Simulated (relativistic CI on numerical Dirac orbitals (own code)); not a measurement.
Electric-dipole transitions in At40+

Calculated at this level of theory: Dirac-Coulomb-Breit CI, orbitals from a KLI potential per configuration, model QED, unscaled Slater integrals (own radial code, finite nucleus).

Configurations in the expansion (outside the closed core [Ar] 3d10): 4s²4p⁶4d⁹, 4s²4p⁶4d⁸4f, 4s²4p⁵4d¹⁰, 4s4p⁶4d¹⁰, 4s²4p⁵4d⁹4f, 4s4p⁶4d⁹4f, 4s²4p⁶4d⁸5s, 4s²4p⁶4d⁷4f5s, 4s²4p⁶4d⁸5p, 4s²4p⁵4d⁹5s, 4s²4p⁶4d⁸5f, 4s²4p⁶4d⁷5s5p, 4p⁶4d¹⁰4f, 4s²4p⁵4d⁹5d, 4s4p⁶4d⁹5s, 4s²4p⁶4d⁸6p, 4p⁶4d¹⁰5p, 4p⁶4d⁹4f², 4p⁶4d⁸4f³, 4p⁵4d¹⁰4f², 4p⁵4d⁹4f³, 4p⁶4d⁸4f²5s, 4p⁶4d¹⁰5s, 4p⁵4d¹⁰4f5s, 4p⁶4d⁹5s², 4p⁶4d⁸4f5s², 4p⁵4d¹⁰5s², 4p⁵4d⁹4f5s². Double excitations out of closed p, d and f shells are left out; levels of such configurations are missing from the list, as are those of other unlisted configurations, and high levels can miss mixing partners. These lack a partner that the ground configuration has and come out too high: 4s²4p⁶4d⁸5p, 4s²4p⁵4d⁹5s, 4s²4p⁶4d⁸5f, 4s²4p⁵4d⁹5d, 4s²4p⁶4d⁸6p.

```csv
λ vac (nm),Lower,Upper,A (s⁻¹),log gf,S velocity/length
1.4545,4s²4p⁶4d⁹ ²D5/2 [1],4s²4p⁵4d⁹5s ²F°7/2 [292],3.73e+12,-0.02,0.96
1.7491,4s²4p⁶4d⁹ ²D5/2 [1],4s²4p⁶4d⁸5p ²F°7/2 [206],2.91e+12,0.03,0.93
2.9685,4s²4p⁶4d⁹ ²D3/2 [2],4s²4p⁵4d¹⁰ ²P°1/2 [85],9.69e+12,0.41,0.90
3.0306,4s²4p⁶4d⁸4f ²K°15/2 [50],4s²4p⁵4d⁹4f ²I13/2 [197],4.02e+12,0.89,0.82
3.0339,4s²4p⁶4d⁸4f ²K°13/2 [37],4s²4p⁵4d⁹4f ²I11/2 [185],3.97e+12,0.82,0.82
3.2479,4s²4p⁵4d¹⁰ ²P°3/2 [3],4s4p⁶4d¹⁰ ²S1/2 [165],3.53e+12,0.05,0.73
3.4525,4s²4p⁵4d¹⁰ ²P°3/2 [3],4s²4p⁵4d⁹4f ²D5/2 [159],3.34e+12,0.55,0.63
3.4587,4s²4p⁵4d¹⁰ ²P°3/2 [3],4s²4p⁵4d⁹4f ²P3/2 [158],2.89e+12,0.32,0.57
3.5179,4s²4p⁵4d¹⁰ ²P°3/2 [6],4s²4p⁵4d⁹4f ²D5/2 [159],2.49e+12,0.44,0.65
3.5244,4s²4p⁵4d¹⁰ ²P°3/2 [6],4s²4p⁵4d⁹4f ²P3/2 [158],2.24e+12,0.22,0.59
3.6878,4s²4p⁶4d⁹ ²D5/2 [1],4s²4p⁶4d⁸4f ²P°3/2 [80],7.51e+12,0.79,0.73
3.6933,4s²4p⁶4d⁹ ²D5/2 [1],4s²4p⁶4d⁸4f ²F°7/2 [78],7.10e+12,1.06,0.75
3.7045,4s²4p⁶4d⁹ ²D3/2 [2],4s²4p⁶4d⁸4f ²F°5/2 [84],7.15e+12,0.95,0.74
3.7088,4s²4p⁶4d⁹ ²D5/2 [1],4s²4p⁶4d⁸4f ²D°5/2 [76],6.83e+12,0.93,0.66
3.7553,4s²4p⁶4d⁹ ²D3/2 [2],4s²4p⁶4d⁸4f ²D°3/2 [83],6.64e+12,0.75,0.65
4.1315,4s²4p⁶4d⁹ ²D3/2 [2],4s²4p⁶4d⁸4f ²P°1/2 [79],1.74e+12,-0.05,0.58
4.5143,4s²4p⁶4d⁸4f ²I°13/2 [7],4s²4p⁵4d⁹4f ²H11/2 [112],4.07e+11,0.17,0.81
4.5218,4s²4p⁶4d⁸4f ²H°11/2 [20],4s²4p⁵4d⁹4f ²G9/2 [122],9.17e+11,0.45,0.82
4.5369,4s²4p⁶4d⁸4f ⁴I°15/2 [13],4s²4p⁵4d⁹4f ⁴H13/2 [117],1.78e+12,0.89,0.81
4.5506,4s²4p⁶4d⁸4f ²I°13/2 [7],4s²4p⁵4d⁹4f ⁴H11/2 [108],1.43e+12,0.73,0.81
4.5553,4s²4p⁶4d⁸4f ²G°9/2 [15],4s²4p⁵4d⁹4f ²G7/2 [116],8.58e+11,0.33,0.82
4.5556,4s²4p⁶4d⁸4f ⁴H°13/2 [18],4s²4p⁵4d⁹4f ⁴G11/2 [118],1.34e+12,0.70,0.81
4.5628,4s²4p⁶4d⁸4f ⁴H°11/2 [10],4s²4p⁵4d⁹4f ²G9/2 [111],6.08e+11,0.28,0.82
4.5646,4s²4p⁶4d⁸4f ⁴G°11/2 [24],4s²4p⁵4d⁹4f ²G9/2 [126],9.65e+11,0.48,0.82
4.5818,4s²4p⁶4d⁸4f ⁴H°11/2 [10],4s²4p⁵4d⁹4f ²G9/2 [109],8.90e+11,0.45,0.82
4.5850,4s²4p⁶4d⁸4f ⁴G°9/2 [9],4s²4p⁵4d⁹4f ²F7/2 [106],8.02e+11,0.31,0.82
4.8263,4s²4p⁶4d⁸4f ⁴G°9/2 [9],4s²4p⁵4d⁹4f ⁴G9/2 [91],4.45e+11,0.19,0.90
4.8344,4s²4p⁶4d⁸4f ⁴H°11/2 [10],4s²4p⁵4d⁹4f ⁴H11/2 [93],4.02e+11,0.23,0.91
4.9116,4s²4p⁶4d⁸4f ²I°13/2 [7],4s²4p⁵4d⁹4f ²I13/2 [88],4.19e+11,0.33,0.94
4.9605,4s²4p⁶4d⁸4f ⁴I°15/2 [13],4s²4p⁵4d⁹4f ⁴I15/2 [90],4.06e+11,0.38,0.95
```

Terms are leading LS components. Brackets give the number of a level in order of energy, since labels repeat. The list gives strong lines, with weight on those to low levels, among the lowest 400 of 6322 levels, so that lines to higher ones, which can be the strongest, are missing. Levels whose partners in the same complex of configurations lie outside the list can be far off, and so can their lines. Rates are taken at the computed energies, electric ones in the length gauge. A velocity-to-length ratio far from 1 marks an uncertain rate.

At this charge energies of transitions that change n are usually good to better than 1 %, and those within a shell (Δn = 0) to a few per cent.

LS names give the leading component of a level, which can be under half, so a name can repeat, a term be missing and a line seem to break the LS rules.

The calculation behind this took 8.6 s of wall time on one thread of Arm Neoverse V2. The host was shared with other jobs, which can slow a run.
